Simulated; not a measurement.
Es II, 98 electrons, occupied as [Rn] 5f11 7s1. All-electron calculation, non-relativistic Kohn-Sham, PBE, spin-polarised, spherical densities, point nucleus; open shells are filled with parallel spins first (spin-orbit coupling, left out, can overturn this in heavy ions); relativity is left out, which matters for an element this heavy. Program: a radial shooting solver on a logarithmic mesh with Libxc functionals.

Radial electron density D(r) = 4 pi r^2 rho(r):

r (bohr)  D(r) (e/bohr)  spin D(r)
0.00218           27.24   0.000422
0.003003          43.92   0.000670
0.004135          66.66   0.000985
0.00574           93.89    0.00130
0.007905          117.5    0.00139
0.01089           128.7    0.00102
0.01511           124.5   0.000162
0.02081           120.8  -0.000367
0.02866           142.2   0.000672
0.03978           179.6    0.00291
0.05479           181.5    0.00780
0.07545           161.6     0.0490
0.1047            180.4      0.235
0.1442            166.8      0.633
0.1986            126.5      0.968
0.2757            141.0      0.546
0.3797            86.74   -0.00805
0.5271            48.05       1.37
0.726             47.70       3.29
0.9997            25.41       3.07
1.388             13.06       1.47
1.911             6.177      0.344
2.632             1.662      0.204
3.654            0.4720      0.329
5.032            0.2048      0.200
6.929           0.04117     0.0411
9.619          0.002102    0.00210

D(r) has 5 maxima, at r = 0.0115, 0.0471, 0.117, 0.269, 0.639 bohr, and minima at 0.0194, 0.0767, 0.202, 0.523 bohr, inside which lie 1.90, 11.37, 31.32, 62.13 electrons.

Cost: the run behind this needed 0.3 s on one thread (processor not recorded).
